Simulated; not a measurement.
Consider the substitution at a C–O bond: `CO[CH2][ZnH]` + H–F → `F[CH2][ZnH]` + CH₃OH.

Calculated with an electronic-structure code (gas phase, PBE0-D4/def2-TZVP geometries, no zero-point term in ΔE). CCSD(T)/CBS adds triple-zeta CCSD(T) − MP2 to the extrapolated MP2 energy (def2 sets, frozen cores). This one scheme is used for every species. Functionals use def2-TZVPP. Scalar relativity is left out up to krypton. One conformer a species, not always the lowest.

`CO[CH2][ZnH]`:

Cartesian coordinates in Å:
```
C 0.062 0.063 1.632
O 0.199 0.597 0.345
C -0.126 -0.342 -0.666
Zn 0.117 0.557 -2.395
H 0.329 0.842 2.349
H -0.971 -0.260 1.824
H 0.725 -0.802 1.780
H -1.162 -0.698 -0.539
H 0.516 -1.234 -0.581
H 0.312 1.275 -3.747
```

H–F:

```xyz
2

F     0.075    0.214   -0.400
H    -0.075   -0.214    0.400
```

`F[CH2][ZnH]`:

```xyz
6

F     0.450   -1.128    1.208
C    -0.198   -0.006    0.670
Zn    0.264    0.153   -1.240
H     0.115    0.864    1.257
H    -1.272   -0.138    0.837
H     0.641    0.255   -2.731
```

CH₃OH:

Cartesian coordinates in Å:
```
C 0.129 0.100 0.316
O -0.641 -0.657 -0.589
H -0.071 -0.293 1.313
H -0.142 1.163 0.309
H 1.206 0.012 0.126
H -0.481 -0.326 -1.475
```

CCSD(T)/CBS gives +23.4 kJ/mol.

**Question.** Another level gave +17.8 kJ/mol. Which?
A. PBE0-D4/def2-TZVPP
B. LDA (SPW92)/def2-TZVPP
C. LC-ωPBE/def2-TZVPP
D. MP2/def2-TZVPP

**Answer.** A. PBE0-D4 17.8, LDA (SPW92) 23.7, LC-ωPBE 12.3, MP2/def2-TZVPP 31.2 kJ/mol.

Largest T1 diagnostic among the species: 0.014.

The D4 term adds +6.9 kJ/mol with B3LYP and +3.8 kJ/mol with PBE0; it sums over pairs of atoms, weighted by their polarisabilities, and B3LYP, whose exchange is more repulsive, gets the larger term. In def2-TZVPP, CCSD(T) changes the Hartree–Fock value by +20.1 kJ/mol (the triples alone add +2.8 kJ/mol) and MP2 by +27.6 kJ/mol. From BLYP to BHLYP (50 % exact exchange), in def2-TZVPP and without D4, ΔE moves by +5.7 kJ/mol.

B3LYP here is the variant with VWN-RPA as its local correlation; programs differ in this.

Wall times of runs on species here (2 to 10 atoms): PBE0-D4/def2-TZVPP single point (4 runs), 0.15 to 3 s each on 2 to 4 threads; LC-wPBE/def2-TZVPP single point (2 runs), 2 to 2.5 s each on 2 to 4 threads; CCSD(T)/def2-TZVPP single point (2 runs), 0.25 to 6.5 s each on 2 threads; PBE0-D4/def2-TZVP relaxation (4 runs), 0.76 to 25 s each on 2 to 4 threads; PBE0-D4/def2-TZVP vibrational analysis (4 runs), 1.2 to 98 s each on 2 to 4 threads. They ran on Arm Neoverse V2 or Intel Xeon Platinum 8175M (where recorded). Some hosts were shared, so the times are rough. The program was a development build.
